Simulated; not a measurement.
Results of a calculation; reference values are marked as such.
Excited configurations of Rn III: one electron is placed in a higher orbital outside [Hg] 6p3. The ground configuration is [Hg] 6p4. Code: a radial shooting solver on a logarithmic mesh with Libxc functionals. Model: scalar-relativistic Kohn-Sham, PBE, spin-unpolarised, spherical densities, finite nucleus; Fermi nuclear charge, rms radius 5.6915 fm. Excitation = E - E(ground); binding = E(ion) - E, where the ion is the core of charge +3; n* = 3/sqrt(2 binding) in atomic units, and the quantum defect is n - n*.

| outer orbital | excitation (eV) | binding (eV) | n* | quantum defect | eigenvalue (eV) | <r> (bohr) |
|---|---|---|---|---|---|---|
| 5f | 18.938 | 10.772 | 3.372 | 1.628 | -7.292 | 3.227 |
| 6f | 22.906 | 6.804 | 4.242 | 1.758 | -5.518 | 7.136 |
| 7p | 17.636 | 12.073 | 3.185 | 3.815 | -10.148 | 5.009 |
| 7d | 21.626 | 8.084 | 3.892 | 3.108 | -6.786 | 6.935 |

Estimate the row for 6d.

Answer. excitation (eV) 14.621; binding (eV) 15.089; n* 2.849; quantum defect 3.151; eigenvalue (eV) -11.878; <r> (bohr) 3.371. The Delta-SCF ionisation energy is 29.710 eV (NIST Atomic Spectra Database: 29 eV, semi-empirical). Self-interaction in the functional shifts the binding energies and quantum defects, so they are the method's values and not measured ones. Spin polarisation and multiplet splitting are left out, so open shells lie too high by an amount that depends on their filling. Spin-orbit splitting is averaged out at the scalar-relativistic level.

Beside tabulated values, note that spin-unpolarised runs miss the spin-polarisation part of the exchange energy of open shells, and scalar-relativistic runs lack spin-orbit coupling.

Timing: 7 timed runs behind this took 0.2 to 0.23 s of wall time each (median 0.22 s), on one thread (processor not recorded).
